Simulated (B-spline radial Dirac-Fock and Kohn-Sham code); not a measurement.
## Magnetic form factor of the 4f shell of Es⁴²⁺

System: Es⁴²⁺, configuration [Kr] 4d10 4f11.

Input file task.json (cfg lists n, l and occupation; rrms is the nuclear radius in fm):

```json
{"items": [{
  "Z": 99,
  "q": 42,
  "cfg": [[1, 0, 2], [2, 0, 2], [2, 1, 6], [3, 0, 2], [3, 1, 6], [3, 2, 10], [4, 0, 2], [4, 1, 6], [4, 2, 10], [4, 3, 11]],
  "A": 252,
  "rrms": 5.8505,
  "do": ["scatter"],
  "s": [0.0, 0.05, 0.1, 0.15, 0.2, 0.25, 0.3, 0.35, 0.4, 0.45, 0.5, 0.6, 0.7, 0.8, 0.9, 1.0, 1.1, 1.2, 1.4, 1.6, 1.8, 2.0, 2.5, 3.0, 3.5, 4.0, 5.0, 6.0],
  "pz": [0, 0.1, 0.2, 0.3, 0.4, 0.5, 0.6, 0.8, 1.0, 1.2, 1.4, 1.6, 1.8, 2.0, 2.5, 3.0, 4.0, 5.0, 7.0, 10.0, 15.0, 20.0, 30.0, 40.0, 60.0, 100.0],
  "hv_scatter": [1000, 2000, 5000, 10000, 20000, 100000, 500000, 1000000]
}]}
```

Run with: `python xray_run.py task.json out`

Method: Dirac-Fock orbitals of the configuration average with a finite nucleus. Computed with a radial atomic solver. ⟨j_K⟩ is the integral of the 4f radial density with the spherical Bessel function j_K(4πsr), s = sin θ/λ.

Hund's rules give S = 3/2, L = 6, J = 15/2 for 4f11, so g = 1.200, and the dipole approximation is F = ⟨j0⟩ + C₂⟨j2⟩ with C₂ = (2 − g)/g = 0.667.

```tsv
s (Å⁻¹)	⟨j0⟩	⟨j2⟩	⟨j4⟩	⟨j6⟩	F (dipole)
0	1.0000	0.0000	0.0000	0.0000	1.0000
0.05	0.9983	0.0007	0.0000	0.0000	0.9987
0.1	0.9930	0.0028	0.0000	0.0000	0.9949
0.15	0.9844	0.0062	0.0000	0.0000	0.9885
0.2	0.9724	0.0110	0.0000	0.0000	0.9797
0.25	0.9572	0.0170	0.0001	0.0000	0.9685
0.3	0.9389	0.0241	0.0002	0.0000	0.9550
0.35	0.9177	0.0323	0.0004	0.0000	0.9393
0.4	0.8938	0.0415	0.0007	0.0000	0.9215
0.45	0.8675	0.0514	0.0011	0.0000	0.9018
0.5	0.8390	0.0621	0.0017	0.0000	0.8804
0.6	0.7763	0.0848	0.0033	0.0001	0.8329
0.7	0.7080	0.1086	0.0058	0.0002	0.7804
0.8	0.6361	0.1323	0.0093	0.0004	0.7243
0.9	0.5629	0.1548	0.0139	0.0008	0.6661
1	0.4903	0.1752	0.0195	0.0014	0.6071
1.1	0.4199	0.1929	0.0261	0.0022	0.5486
1.2	0.3532	0.2074	0.0336	0.0034	0.4915
1.4	0.2346	0.2254	0.0505	0.0069	0.3849
1.6	0.1394	0.2292	0.0682	0.0120	0.2922
```

Radial moments of the shell: ⟨r²⟩ = 0.09501, ⟨r⁴⟩ = 0.01462, ⟨r⁶⟩ = 0.003334 in powers of bohr.
